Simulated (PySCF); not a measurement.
Species: (H2Al-mu-SMe)2, C2H10Al2S2.
Geometry (PBE0-D3(BJ)/def2-SVP, Å), atoms numbered from 1 in this order:
```
atom  x, y, z in Å
Al1   -0.498   -1.092    1.083
H2    -0.172   -0.857    2.621
H3    -1.198   -2.370    0.448
S4    -1.609    0.857    0.333
C5    -1.143    2.089    1.601
Al6    0.184    1.026   -1.201
H7     0.862    2.438   -0.932
H8    -0.288    0.464   -2.611
S9     1.454   -0.710   -0.206
C10    1.389   -2.026   -1.471
H11   -2.010    2.235    2.257
H12   -0.288    1.745    2.199
H13   -0.891    3.033    1.102
H14    0.366   -2.178   -1.838
H15    2.043   -1.734   -2.302
H16    1.765   -2.952   -1.017
```

NICS is the negative of the GIAO shielding at a point without a nucleus: at the ring centre (0) and 1 Å above and below it (1); zz is the component along the ring normal. Level: GIAO B3LYP/pcSseg-1 (pcSseg-2 on Al) (PySCF, non-relativistic, gas phase) on the PBE0-D3(BJ)/def2-SVP geometry, one conformer.

Ring bond lengths (Å): Al1–S4 2.366, S4–Al6 2.365, Al6–S9 2.369, S9–Al1 2.370.

What do the NICS probes read (ppm)?

```
         ring                               type  NICS(0)  NICS(1), two faces  NICS(1)zz, two faces  rms pucker (Å)  centre to ring atoms, mean (Å)
Al1–S4–Al6–S9  4-membered ring with 2 Al and 2 S     -4.8         -2.5 / -2.2             2.6 / 2.1            0.09                            1.67
```

What can be read from them?

- Al1–S4–Al6–S9: mean NICS(1)zz 2.3 ppm, near zero. Al1, Al6 have four or more neighbours; no verdict on aromaticity is drawn.

What is the mean of the two in-plane components of NICS at the second NICS(1) probe listed for ring Al1–S4–Al6–S9, 1 Å off the ring?

The isotropic value is a third of the trace: (3 × -2.2 − (2.1))/2 = -4.4 ppm.

Give the inner angles of the rings.

- Al1–S4–Al6–S9: Al1 94.7°, S4 84.7°, Al6 94.7°, S9 84.6°; sum 358.7° against 360° for a flat convex ring.

How do the values depend on the level or the medium?

```csv
level,"NICS(0), Al1–S4–Al6–S9","mean NICS(1)zz, Al1–S4–Al6–S9"
"B3LYP/pcSseg-1 (pcSseg-2 on Al), gas",-4.8,2.3
"PBE/pcSseg-1 (pcSseg-2 on Al), gas",-5.0,2.6
"PBE0/pcSseg-1 (pcSseg-2 on Al), gas",-5.1,2.2
```

The geometry is the same throughout.

On one thread, Arm Neoverse V1 (aarch64), shared host with 64 logical CPUs at a one-minute load of 52, this took 39 s and 1.2 GiB of memory at its peak. This is the whole shielding run at B3LYP/pcSseg-1 (pcSseg-2 on Al), SCF included.
